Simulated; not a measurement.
Reactions of `CCSC=O`.

Gas-phase electronic energies from the program, PBE0-D4/def2-TZVP geometries. CBS: MP2 limit from def2 TZ/QZ plus the TZ coupled-cluster correction, frozen cores. This one scheme is used for every species, atoms too. Functionals use def2-TZVPP. No spin–orbit coupling; open shells (•) take unrestricted orbitals. Spin–orbit coupling would lower the free atoms: a little for C, O, S. One conformer a species, not always the lowest.

```csv
reaction,ωB97X-V (kJ/mol),CCSD(T)/CBS(def2) (kJ/mol)
`CCSC=O` + H₂ → `CSC=O` + CH₄,-65,-63
`CCSC=O` → `CSC=O` + `[CH2]` (triplet),449,440
`CCSC=O` + `[F][Al]([SiH3])[SH]` → `C[S][Al]([F])[SiH3]` + `CSC=O`,25,25
`CCSC=O` → `C/C(S)=C/O`,60,52
`CCSC=O` → `SC1COC1`,119,128
`CCSC=O` + `OB(O)S` → `O=COB(O)S` + `CCS`,-5,3
`CCSC=O` → 3 C• + 6 H• + O• + S•,4347,4333
`CCSC=O` + tert-butanol → `CC(C)(C)OC=O` + `CCS`,-23,-15
`CCSC=O` → `CCC(=O)S`,-23,-20
```

Largest T1 diagnostic: 0.016, for `CSC=O`.

Wall-clock times of runs on species here: PBE0-D4/def2-TZVP vibrational analysis (10 runs), 0.15 s to 2.2 min each. They ran on 2 to 4 threads of various AMD EPYC, Arm Neoverse and Intel Xeon processors (where recorded). Some shared hosts; development build.
